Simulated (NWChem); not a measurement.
System: CH$_{7}$AlO$_{3}$; SMILES of its parts O.[CH3][Al]([OH])[OH]

```xyz
12

Al    -0.0243     0.1683    -0.1118
C     -0.0349     2.0819     0.2984
H      0.2100     2.6930    -0.5963
H      0.6926     2.3553     1.0910
H     -1.0408     2.4020     0.6420
O      1.4496    -0.7670    -0.2663
H      2.3278    -0.3590    -0.2927
O     -1.3917    -0.5680    -0.9654
H     -1.3498    -0.8697    -1.8846
O     -0.7007    -0.9691     1.4161
H      0.0501    -1.6036     1.4442
H     -1.3309    -1.3616     0.7441
```
Atoms are numbered in this order, from 1.

Results from NWChem. Pople sets run with spherical d functions. STO-3G and 3-21G are far too small for this property and stand as cheap habits. The geometry was optimised at PBE-D3(BJ)/def2-SVP. Not confirmed as a minimum by frequencies. Field at 589 nm.

```json
[
 {"level": "B3LYP/STO-3G", "isotropic polarisability (bohr³)": "___", "anisotropy (bohr³)": "___"},
 {"level": "B3LYP/6-31G*", "isotropic polarisability (bohr³)": "44.0", "anisotropy (bohr³)": "6.0"},
 {"level": "B3LYP/def2-SVP", "isotropic polarisability (bohr³)": "44.4", "anisotropy (bohr³)": "6.2"}
]
```

Q: Fill in the missing entries.

A: 
- B3LYP/STO-3G, isotropic polarisability (bohr³): 24.4
- B3LYP/STO-3G, anisotropy (bohr³): 7.6
